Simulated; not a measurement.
Reactions of C4H10Si (`C=CCC[SiH3]`).

Program: an electronic-structure code. Geometries: PBE0-D4/def2-TZVP. ΔE: electronic, gas phase. CBS: MP2 limit from def2 TZ/QZ plus the TZ coupled-cluster correction, frozen cores. This one scheme is used for every species. Functionals use def2-TZVPP. Each species was taken in one conformer, which may not be the lowest. Close contacts that the SMILES don't draw, and that count in the energies: S···Al 2.54 Å in `[AlH2][O]CS`; S···Al 2.50 Å in `[AlH2][O]CS[SiH3]`.

```csv
reaction,PBE-D4 (kcal/mol),ωB97M-V (kcal/mol),MP2/CBS(def2) (kcal/mol),B2PLYP (kcal/mol),CCSD(T)/CBS(def2) (kcal/mol)
`C=CCC[SiH3]` + `CC[Si]O` → `CC[Si]O[SiH3]` + `C=CCC`,-21.0,-23.9,-24.8,-25.8,-24.7
`C=CCC[SiH3]` + `F[SiH2]F` → `C=CC[SiH](F)F` + `C[SiH3]`,-15.7,-15.4,-14.3,-15.3,-14.3
`C=CCC[SiH3]` + `C#CO` → `C#COC[SiH3]` + `C=CC`,11.0,11.9,13.8,10.3,12.5
`C=CCC[SiH3]` + `C=CS` → `C=CSC[SiH3]` + `C=CC`,-1.5,-0.4,-1.2,-1.0,-0.6
`C=CCC[SiH3]` + `[AlH2][O]CS` → `[AlH2][O]CS[SiH3]` + `C=CCC`,-16.2,-15.4,-16.9,-15.7,-16.0
```

Largest T1 diagnostic: 0.013, for `CC[Si]O`.

Wall times of runs on species here (5 to 15 atoms): PBE-D4/def2-TZVPP single point (14 runs), 0.5 to 5.5 s each; CCSD(T)/def2-TZVPP single point (14 runs), 1.7 s to 14 min each. They ran on 2 to 4 threads of various AMD EPYC, Arm Neoverse and Intel Xeon processors (where recorded). Some hosts were shared, and the program was a development build.
